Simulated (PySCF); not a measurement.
CH8FNOSi2, SMILES N[SiH2][Si@@H](O)CF. Atoms are numbered in the order given.

```xyz
14

N      2.3355    -0.4867    -1.5429
Si     0.8692    -1.0200    -0.7690
Si    -0.1216     0.6578     0.5396
O     -0.0366     2.0684    -0.3714
C     -1.9281     0.1754     0.9096
F     -1.8903    -1.1193     1.4084
H      2.3203     0.4192    -2.0015
H      3.2035    -0.6003    -1.0309
H     -0.1366    -1.4400    -1.7968
H      1.2137    -2.2017     0.0777
H      0.5703     0.8618     1.8575
H     -0.1454     2.8959     0.1061
H     -2.4262     0.8275     1.6489
H     -2.5397     0.1889    -0.0101
```
Charge 0, spin multiplicity 1.

The structure is a stationary point at PBE0-D3(BJ)/def2-SVP. The structure was generated by enumeration; whether it is a known compound was not checked. One conformer was computed; it need not be the lowest.

The numbers are results of PBE/def2-TZVP in PySCF, not measurements.

ESP charges are fitted to the potential on shells at 1.4 to 2.0 van der Waals radii. Atomic charges (e):

| atom | meta-Löwdin | ESP fit | IAO | Mulliken |
|---|---|---|---|---|
| N1 | -0.71 | (withheld) | -0.84 | -0.58 |
| Si2 | 0.46 | (withheld) | 0.58 | 0.22 |
| Si3 | 0.69 | 0.25 | 0.79 | 0.26 |
| O4 | -0.73 | (withheld) | -0.78 | -0.50 |
| C5 | -0.18 | 0.02 | -0.27 | -0.08 |
| F6 | -0.30 | (withheld) | -0.31 | -0.21 |
| H7 | 0.24 | 0.39 | 0.27 | 0.23 |
| H8 | 0.24 | 0.37 | 0.27 | 0.23 |
| H9 | -0.09 | -0.09 | -0.12 | -0.03 |
| H10 | -0.07 | -0.11 | -0.10 | -0.02 |
| H11 | -0.11 | (withheld) | -0.14 | -0.05 |
| H12 | 0.35 | 0.42 | 0.36 | 0.31 |
| H13 | 0.12 | 0.07 | 0.15 | 0.10 |
| H14 | 0.12 | 0.06 | 0.15 | 0.11 |

Fill in the missing entries. (The exact figures need the calculation; the answer reports its results.)


- N1, ESP fit: -0.95
- Si2, ESP fit: 0.53
- O4, ESP fit: -0.63
- F6, ESP fit: -0.23
- H11, ESP fit: -0.10

Computed Mayer and Wiberg (Löwdin basis) orders of the bonds:
| bond | Mayer | Wiberg |
|---|---|---|
| N1–Si2 | 1.16 | 1.55 |
| Si2–Si3 | 0.92 | 1.04 |
| Si3–O4 | 1.19 | 1.65 |
| Si3–C5 | 0.91 | 1.12 |
| C5–F6 | 0.97 | 1.66 |
| N1–H7 | 0.92 | 0.95 |
| N1–H8 | 0.92 | 0.95 |
| Si2–H9 | 0.92 | 0.92 |
| Si2–H10 | 0.94 | 0.92 |
| Si3–H11 | 0.90 | 0.89 |
| O4–H12 | 0.89 | 1.03 |
| C5–H13 | 0.93 | 0.90 |
| C5–H14 | 0.93 | 0.90 |
